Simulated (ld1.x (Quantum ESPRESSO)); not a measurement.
# Pa: excitation energies, all-electron against TM

| Quantity | Value |
| --- | --- |
| Element | protactinium (Pa) |
| Generator | ld1.x (Quantum ESPRESSO) 7.5 |
| Type | norm-conserving Troullier–Martins (Kleinman–Bylander form) |
| Functional | PBEsol |
| Relativity | scalar-relativistic |
| Frozen core | [Rn] |
| Valence charge | 5 |
| Reference configuration | 5f1.5 6d1.5 7s2 7p0 |
| Partial waves | 7s (bound): rc 3.55 bohr; 7p (bound, empty): rc 4.10 bohr; 6d (bound): rc 3.70 bohr; 5f (bound): rc 1.40 bohr |
| Local potential | the f channel |
| Core correction | Bessel-smoothed model core inside 1.25 bohr |

Energies are relative to the spin-unpolarised reference configuration 5f1.5 6d1.5 7s2 7p0; without spin polarisation the order of configurations can differ from experiment. Not all tests gave a result: 3 of 7 tests not solved or not reliable. Left out of the table: 5f3 6d0 7s2 7p0 (solver errors, printed error -69.9 eV); 5f1 6d2 7s1 7p0 (solver errors, printed error -61.3 eV); 5f1 6d2 7s2 7p0 (solver errors, printed error -88.3 eV).

```tsv
valence configuration	charge	ΔE all-electron (eV)	error AE − PS (meV)
5f2 6d1 7s2 7p0	0	-0.255	-119
5f2 6d1 7s1 7p0	+1	6.372	-162
5f2 6d1 7s0 7p0	+2	18.184	-244
5f2 6d0 7s0 7p0	+3	36.037	-343
```

Note: ghost states, extra bound levels that the all-electron valence spectrum of the same l lacks: s at -392.6 eV, p at -249.4 eV, s at -97.9 eV, d at -31.4 eV, p at -25.0 eV. A true bound ghost makes a file unfit for plane-wave use.

The calculation behind this took 2.9 s on one thread (processor not recorded).
